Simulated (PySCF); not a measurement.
PySCF input for C4H12Si, SMILES C[Si](C)(C)C, ωB97X/def2-TZVP. Geometry optimised at PBE0-D3(BJ)/def2-SVP. The isomer is the one that the SMILES or the coordinates give; other isomers of the formula were not compared.

```python
import numpy as np
from pyscf import gto, scf, dft, lo
from pyscf.data import radii
from pyscf.prop.polarizability import rks as pol

mol = gto.M(
    atom='''
    C     1.08787903    1.08787904   -1.08787904
    Si   -0.00000000    0.00000000   -0.00000000
    C    -1.08787904    1.08787903    1.08787903
    C    -1.08787903   -1.08787904   -1.08787904
    C     1.08787904   -1.08787903    1.08787904
    H     0.47845254    1.73689064   -1.73689064
    H     1.73689064    0.47845254   -1.73689064
    H     1.73689064    1.73689065   -0.47845253
    H    -1.73689064    0.47845253    1.73689064
    H    -1.73689064    1.73689064    0.47845253
    H    -0.47845253    1.73689064    1.73689064
    H    -1.73689064   -0.47845253   -1.73689064
    H    -0.47845253   -1.73689064   -1.73689064
    H    -1.73689064   -1.73689065   -0.47845254
    H     1.73689064   -1.73689064    0.47845254
    H     1.73689064   -0.47845253    1.73689065
    H     0.47845253   -1.73689064    1.73689064
    ''',
    basis='def2-TZVP',
    charge=0,
    spin=0,
    symmetry=True,
    max_memory=1600,
    verbose=4,
)
mf = dft.RKS(mol, xc='wb97x').density_fit(auxbasis='def2-universal-jkfit')
mf.grids.level = 3
mf.conv_tol = 1e-10
mf.max_cycle = 100
mf.kernel()
mf.analyze()

dm = mf.make_rdm1()
dma, dmb = (dm[0], dm[1]) if dm.ndim == 3 else (dm / 2, dm / 2)
S, Zs, sl = mol.intor('int1e_ovlp'), mol.atom_charges(), mol.aoslice_by_atom()[:, 2:]
def atom_sum(d, blocks=sl):
    return np.array([d[p0:p1].sum() for p0, p1 in blocks])
pop = {'Mulliken': (atom_sum(np.diag(dma @ S)), atom_sum(np.diag(dmb @ S)))}
for name, c in (('lowdin', lo.orth_ao(mol, 'lowdin', pre_orth_ao=None)), ('meta_lowdin', lo.orth_ao(mol, 'meta_lowdin'))):
    c = S @ c
    pop[name] = (atom_sum(np.diag(c.T @ dma @ c)), atom_sum(np.diag(c.T @ dmb @ c)))
orbo = mf.mo_coeff[:, mf.mo_occ > 0]
c = S @ lo.vec_lowdin(lo.iao.iao(mol, orbo), S)
ref = lo.iao.reference_mol(mol).aoslice_by_atom()[:, 2:]
pop['IAO'] = (atom_sum(np.diag(c.T @ dma @ c), ref), atom_sum(np.diag(c.T @ dmb @ c), ref))
for name, (a, b) in pop.items():
    print(name, 'charges', (Zs - a - b).round(4), 'spin', (a - b).round(4))
PS, RS = (dma + dmb) @ S, (dma - dmb) @ S
mayer = np.array([[(PS[a:b, c:d] * PS[c:d, a:b].T + RS[a:b, c:d] * RS[c:d, a:b].T).sum() for c, d in sl] for a, b in sl])
c = S @ lo.orth_ao(mol, 'lowdin', pre_orth_ao=None)
wa, wb = c.T @ dma @ c, c.T @ dmb @ c
wiberg = np.array([[2 * (wa[a:b, e:f]**2 + wb[a:b, e:f]**2).sum() for e, f in sl] for a, b in sl])
for i in range(mol.natm):
    for j in range(i):
        if max(mayer[i, j], wiberg[i, j]) > 0.1:
            print(f'bond order {mol.atom_symbol(j)}{j + 1}-{mol.atom_symbol(i)}{i + 1}: Mayer {mayer[i, j]:.3f}, Wiberg (Lowdin) {wiberg[i, j]:.3f}')
# multipoles about the centre of nuclear charge
Zn = np.array([gto.charge(mol.atom_pure_symbol(i)) for i in range(mol.natm)])
O = Zn @ mol.atom_coords() / Zn.sum()
R = mol.atom_coords() - O
with mol.with_common_orig(O):
    r, rr = mol.intor('int1e_r'), mol.intor('int1e_rr').reshape(3, 3, mol.nao, mol.nao)
dip = (Zs @ R - np.einsum('xij,ij->x', r, dma + dmb)) * 2.541746473
q2 = np.einsum('a,ax,ay->xy', Zs, R, R) - np.einsum('xyij,ij->xy', rr, dma + dmb)
quad = (1.5 * q2 - 0.5 * np.trace(q2) * np.eye(3)) * 1.3450342
print('dipole / D', dip.round(4), 'traceless quadrupole (Buckingham) / D A', quad.round(4))
# charges fitted to the electrostatic potential on shells of 1.4 to 2.0 van der Waals radii
rv = radii.VDW[Zn]
leb = dft.LebedevGrid.MakeAngularGrid(50)[:, :3]
pts = np.vstack([p for s in (1.4, 1.6, 1.8, 2.0) for i in range(mol.natm) for p in [mol.atom_coord(i) + s * rv[i] * leb]
                 for p in [p[(np.linalg.norm(p[:, None] - mol.atom_coords(), axis=2) >= s * rv - 1e-6).all(1)]]])
A = 1 / np.linalg.norm(pts[:, None] - mol.atom_coords(), axis=2)
V = A @ Zs - np.hstack([np.einsum('gij,ij->g', mol.intor('int1e_grids', grids=p), dma + dmb) for p in np.array_split(pts, 40)])
n = mol.natm
esp = np.linalg.solve(np.block([[A.T @ A, np.ones((n, 1))], [np.ones((1, n)), np.zeros((1, 1))]]), np.r_[A.T @ V, mol.charge])[:n]
print('ESP charges', esp.round(4))
p = pol.Polarizability(mf)
p.max_cycle_cphf = 60
try:
    alpha = p.polarizability()
except RuntimeError as err:
    print('polarisability failed:', err)
```

Log of the run:

```
[...]
MO #209 (B2 #52), energy= 3.78353127945701 occ= 0
MO #210 (B3 #52), energy= 3.78353128166601 occ= 0
MO #211 (B3 #53), energy= 3.78439610640418 occ= 0
MO #212 (B1 #53), energy= 3.78439610680607 occ= 0
MO #213 (B2 #53), energy= 3.7843961076654 occ= 0
MO #214 (B3 #54), energy= 4.34786162511771 occ= 0
MO #215 (B1 #54), energy= 4.34786162929967 occ= 0
MO #216 (B2 #54), energy= 4.34786162995872 occ= 0
MO #217 (B2 #55), energy= 4.38432548593446 occ= 0
MO #218 (B1 #55), energy= 4.38432548938424 occ= 0
MO #219 (B3 #55), energy= 4.38432549199302 occ= 0
MO #220 (A #55), energy= 4.39944599010918 occ= 0
MO #221 (A #56), energy= 4.39944599590143 occ= 0
MO #222 (A #57), energy= 4.45919683644729 occ= 0
MO #223 (B1 #56), energy= 4.49320632509363 occ= 0
MO #224 (B3 #56), energy= 4.4932063262928 occ= 0
MO #225 (B2 #56), energy= 4.49320632659819 occ= 0
MO #226 (B2 #57), energy= 6.69107425522364 occ= 0
MO #227 (B3 #57), energy= 6.69107425504328 occ= 0
MO #228 (B1 #57), energy= 6.69107425655591 occ= 0
MO #229 (A #58), energy= 12.1538258835754 occ= 0
MO #230 (A #59), energy= 22.2850051603472 occ= 0
MO #231 (B2 #58), energy= 22.3349650981768 occ= 0
MO #232 (B3 #58), energy= 22.3349650980187 occ= 0
MO #233 (B1 #58), energy= 22.3349650998079 occ= 0
 ** Mulliken pop on meta-lowdin orthogonal AOs  **
 ** Mulliken pop  **
pop of  0 C 1s            1.99991
pop of  0 C 2s            1.07228
pop of  0 C 3s            0.00127
pop of  0 C 4s            0.00230
pop of  0 C 5s            0.00016
pop of  0 C 2px           1.17116
pop of  0 C 2py           1.17116
pop of  0 C 2pz           1.17116
pop of  0 C 3px           0.00132
pop of  0 C 3py           0.00132
pop of  0 C 3pz           0.00132
pop of  0 C 4px           0.00029
pop of  0 C 4py           0.00029
pop of  0 C 4pz           0.00029
pop of  0 C 3dxy          0.00120
pop of  0 C 3dyz          0.00120
pop of  0 C 3dz^2         0.00018
pop of  0 C 3dxz          0.00120
pop of  0 C 3dx2-y2       0.00018
pop of  0 C 4dxy          0.00024
pop of  0 C 4dyz          0.00024
pop of  0 C 4dz^2         0.00021
pop of  0 C 4dxz          0.00024
pop of  0 C 4dx2-y2       0.00021
pop of  0 C 4f-3          0.00003
pop of  0 C 4f-2          0.00189
pop of  0 C 4f-1          0.00002
pop of  0 C 4f+0          0.00004
pop of  0 C 4f+1          0.00002
pop of  0 C 4f+2          0.00001
pop of  0 C 4f+3          0.00003
pop of  1 Si 1s           1.99999
pop of  1 Si 2s           1.99970
pop of  1 Si 3s           0.95004
pop of  1 Si 4s           0.00169
pop of  1 Si 5s           0.00022
pop of  1 Si 2px          1.99986
pop of  1 Si 2py          1.99986
pop of  1 Si 2pz          1.99986
pop of  1 Si 3px          0.66727
pop of  1 Si 3py          0.66727
pop of  1 Si 3pz          0.66727
pop of  1 Si 4px          0.00432
pop of  1 Si 4py          0.00432
pop of  1 Si 4pz          0.00432
pop of  1 Si 5px          0.00127
pop of  1 Si 5py          0.00127
pop of  1 Si 5pz          0.00127
pop of  1 Si 6px          0.00010
pop of  1 Si 6py          0.00010
pop of  1 Si 6pz          0.00010
pop of  1 Si 3dxy         0.00888
pop of  1 Si 3dyz         0.00888
pop of  1 Si 3dz^2        0.00106
pop of  1 Si 3dxz         0.00888
pop of  1 Si 3dx2-y2      0.00106
pop of  1 Si 4dxy         0.00268
pop of  1 Si 4dyz         0.00268
pop of  1 Si 4dz^2        0.00112
pop of  1 Si 4dxz         0.00268
pop of  1 Si 4dx2-y2      0.00112
pop of  1 Si 4f-3         0.00024
pop of  1 Si 4f-2         0.00123
pop of  1 Si 4f-1         0.00016
pop of  1 Si 4f+0         0.00035
pop of  1 Si 4f+1         0.00016
pop of  1 Si 4f+2         0.00005
pop of  1 Si 4f+3         0.00024
pop of  2 C 1s            1.99991
pop of  2 C 2s            1.07228
pop of  2 C 3s            0.00127
pop of  2 C 4s            0.00230
pop of  2 C 5s            0.00016
pop of  2 C 2px           1.17116
pop of  2 C 2py           1.17116
pop of  2 C 2pz           1.17116
pop of  2 C 3px           0.00132
pop of  2 C 3py           0.00132
pop of  2 C 3pz           0.00132
pop of  2 C 4px           0.00029
pop of  2 C 4py           0.00029
pop of  2 C 4pz           0.00029
pop of  2 C 3dxy          0.00120
pop of  2 C 3dyz          0.00120
pop of  2 C 3dz^2         0.00018
pop of  2 C 3dxz          0.00120
pop of  2 C 3dx2-y2       0.00018
pop of  2 C 4dxy          0.00024
pop of  2 C 4dyz          0.00024
pop of  2 C 4dz^2         0.00021
pop of  2 C 4dxz          0.00024
pop of  2 C 4dx2-y2       0.00021
pop of  2 C 4f-3          0.00003
pop of  2 C 4f-2          0.00189
pop of  2 C 4f-1          0.00002
pop of  2 C 4f+0          0.00004
pop of  2 C 4f+1          0.00002
pop of  2 C 4f+2          0.00001
pop of  2 C 4f+3          0.00003
pop of  3 C 1s            1.99991
pop of  3 C 2s            1.07228
pop of  3 C 3s            0.00127
pop of  3 C 4s            0.00230
pop of  3 C 5s            0.00016
pop of  3 C 2px           1.17116
pop of  3 C 2py           1.17116
pop of  3 C 2pz           1.17116
pop of  3 C 3px           0.00132
pop of  3 C 3py           0.00132
pop of  3 C 3pz           0.00132
pop of  3 C 4px           0.00029
pop of  3 C 4py           0.00029
pop of  3 C 4pz           0.00029
pop of  3 C 3dxy          0.00120
pop of  3 C 3dyz          0.00120
pop of  3 C 3dz^2         0.00018
pop of  3 C 3dxz          0.00120
pop of  3 C 3dx2-y2       0.00018
pop of  3 C 4dxy          0.00024
pop of  3 C 4dyz          0.00024
pop of  3 C 4dz^2         0.00021
pop of  3 C 4dxz          0.00024
pop of  3 C 4dx2-y2       0.00021
pop of  3 C 4f-3          0.00003
pop of  3 C 4f-2          0.00189
pop of  3 C 4f-1          0.00002
pop of  3 C 4f+0          0.00004
pop of  3 C 4f+1          0.00002
pop of  3 C 4f+2          0.00001
pop of  3 C 4f+3          0.00003
pop of  4 C 1s            1.99991
pop of  4 C 2s            1.07228
pop of  4 C 3s            0.00127
pop of  4 C 4s            0.00230
pop of  4 C 5s            0.00016
pop of  4 C 2px           1.17116
pop of  4 C 2py           1.17116
pop of  4 C 2pz           1.17116
pop of  4 C 3px           0.00132
pop of  4 C 3py           0.00132
pop of  4 C 3pz           0.00132
pop of  4 C 4px           0.00029
pop of  4 C 4py           0.00029
pop of  4 C 4pz           0.00029
pop of  4 C 3dxy          0.00120
pop of  4 C 3dyz          0.00120
pop of  4 C 3dz^2         0.00018
pop of  4 C 3dxz          0.00120
pop of  4 C 3dx2-y2       0.00018
pop of  4 C 4dxy          0.00024
pop of  4 C 4dyz          0.00024
pop of  4 C 4dz^2         0.00021
pop of  4 C 4dxz          0.00024
pop of  4 C 4dx2-y2       0.00021
pop of  4 C 4f-3          0.00003
pop of  4 C 4f-2          0.00189
pop of  4 C 4f-1          0.00002
pop of  4 C 4f+0          0.00004
pop of  4 C 4f+1          0.00002
pop of  4 C 4f+2          0.00001
pop of  4 C 4f+3          0.00003
pop of  5 H 1s            0.87578
pop of  5 H 2s            0.00331
pop of  5 H 3s            0.00198
pop of  5 H 2px           0.00024
pop of  5 H 2py           0.00030
pop of  5 H 2pz           0.00030
pop of  6 H 1s            0.87578
pop of  6 H 2s            0.00331
pop of  6 H 3s            0.00198
pop of  6 H 2px           0.00030
pop of  6 H 2py           0.00024
pop of  6 H 2pz           0.00030
pop of  7 H 1s            0.87578
pop of  7 H 2s            0.00331
pop of  7 H 3s            0.00198
pop of  7 H 2px           0.00030
pop of  7 H 2py           0.00030
pop of  7 H 2pz           0.00024
pop of  8 H 1s            0.87578
pop of  8 H 2s            0.00331
pop of  8 H 3s            0.00198
pop of  8 H 2px           0.00030
pop of  8 H 2py           0.00024
pop of  8 H 2pz           0.00030
pop of  9 H 1s            0.87578
pop of  9 H 2s            0.00331
pop of  9 H 3s            0.00198
pop of  9 H 2px           0.00030
pop of  9 H 2py           0.00030
pop of  9 H 2pz           0.00024
pop of  10 H 1s           0.87578
pop of  10 H 2s           0.00331
pop of  10 H 3s           0.00198
pop of  10 H 2px          0.00024
pop of  10 H 2py          0.00030
pop of  10 H 2pz          0.00030
pop of  11 H 1s           0.87578
pop of  11 H 2s           0.00331
pop of  11 H 3s           0.00198
pop of  11 H 2px          0.00030
pop of  11 H 2py          0.00024
pop of  11 H 2pz          0.00030
pop of  12 H 1s           0.87578
pop of  12 H 2s           0.00331
pop of  12 H 3s           0.00198
pop of  12 H 2px          0.00024
pop of  12 H 2py          0.00030
pop of  12 H 2pz          0.00030
pop of  13 H 1s           0.87578
pop of  13 H 2s           0.00331
pop of  13 H 3s           0.00198
pop of  13 H 2px          0.00030
pop of  13 H 2py          0.00030
pop of  13 H 2pz          0.00024
pop of  14 H 1s           0.87578
pop of  14 H 2s           0.00331
pop of  14 H 3s           0.00198
pop of  14 H 2px          0.00030
pop of  14 H 2py          0.00030
pop of  14 H 2pz          0.00024
pop of  15 H 1s           0.87578
pop of  15 H 2s           0.00331
pop of  15 H 3s           0.00198
pop of  15 H 2px          0.00030
pop of  15 H 2py          0.00024
pop of  15 H 2pz          0.00030
pop of  16 H 1s           0.87578
pop of  16 H 2s           0.00331
pop of  16 H 3s           0.00198
pop of  16 H 2px          0.00024
pop of  16 H 2py          0.00030
pop of  16 H 2pz          0.00030
 [note: PySCF takes these on meta-Lowdin orbitals]
 ** Mulliken atomic charges  **
charge of    0C =     -0.60137
charge of    1Si =      0.98847
charge of    2C =     -0.60137
charge of    3C =     -0.60137
charge of    4C =     -0.60137
charge of    5H =      0.11809
charge of    6H =      0.11809
charge of    7H =      0.11809
charge of    8H =      0.11809
charge of    9H =      0.11809
charge of   10H =      0.11809
charge of   11H =      0.11809
charge of   12H =      0.11809
charge of   13H =      0.11809
charge of   14H =      0.11809
charge of   15H =      0.11809
charge of   16H =      0.11809
Dipole moment(X, Y, Z, Debye): -0.00000,  0.00000,  0.00000
Mulliken charges [-0.4842  0.4573 -0.4842 -0.4842 -0.4842  0.1233  0.1233  0.1233  0.1233
  0.1233  0.1233  0.1233  0.1233  0.1233  0.1233  0.1233  0.1233] spin [0. 0. 0. 0. 0. 0. 0. 0. 0. 0. 0. 0. 0. 0. 0. 0. 0.]
lowdin charges [-0.4307  0.2071 -0.4307 -0.4307 -0.4307  0.1263  0.1263  0.1263  0.1263
  0.1263  0.1263  0.1263  0.1263  0.1263  0.1263  0.1263  0.1263] spin [0. 0. 0. 0. 0. 0. 0. 0. 0. 0. 0. 0. 0. 0. 0. 0. 0.]
meta_lowdin charges [-0.6014  0.9885 -0.6014 -0.6014 -0.6014  0.1181  0.1181  0.1181  0.1181
  0.1181  0.1181  0.1181  0.1181  0.1181  0.1181  0.1181  0.1181] spin [0. 0. 0. 0. 0. 0. 0. 0. 0. 0. 0. 0. 0. 0. 0. 0. 0.]
IAO charges [-0.7295  1.1673 -0.7295 -0.7295 -0.7295  0.1459  0.1459  0.1459  0.1459
  0.1459  0.1459  0.1459  0.1459  0.1459  0.1459  0.1459  0.1459] spin [0. 0. 0. 0. 0. 0. 0. 0. 0. 0. 0. 0. 0. 0. 0. 0. 0.]
bond order C1-Si2: Mayer 0.982, Wiberg (Lowdin) 1.142
bond order Si2-C3: Mayer 0.982, Wiberg (Lowdin) 1.142
bond order Si2-C4: Mayer 0.982, Wiberg (Lowdin) 1.142
bond order Si2-C5: Mayer 0.982, Wiberg (Lowdin) 1.142
bond order C1-H6: Mayer 0.958, Wiberg (Lowdin) 0.905
bond order C1-H7: Mayer 0.958, Wiberg (Lowdin) 0.905
bond order C1-H8: Mayer 0.958, Wiberg (Lowdin) 0.905
bond order C3-H9: Mayer 0.958, Wiberg (Lowdin) 0.905
bond order C3-H10: Mayer 0.958, Wiberg (Lowdin) 0.905
bond order C3-H11: Mayer 0.958, Wiberg (Lowdin) 0.905
bond order C4-H12: Mayer 0.958, Wiberg (Lowdin) 0.905
bond order C4-H13: Mayer 0.958, Wiberg (Lowdin) 0.905
bond order C4-H14: Mayer 0.958, Wiberg (Lowdin) 0.905
bond order C5-H15: Mayer 0.958, Wiberg (Lowdin) 0.905
bond order C5-H16: Mayer 0.958, Wiberg (Lowdin) 0.905
bond order C5-H17: Mayer 0.958, Wiberg (Lowdin) 0.905
dipole / D [-0.  0.  0.] traceless quadrupole (Buckingham) / D A [[-0.  0.  0.]
 [ 0.  0.  0.]
 [ 0.  0. -0.]]
ESP charges [-0.7918  1.1996 -0.7918 -0.7918 -0.7918  0.164   0.164   0.164   0.164
  0.164   0.164   0.164   0.164   0.164   0.164   0.164   0.164 ]
Isotropic polarizability 74.5899060691
Polarizability anisotropy 6.58110419304e-08
```

Self-consistency was reached.
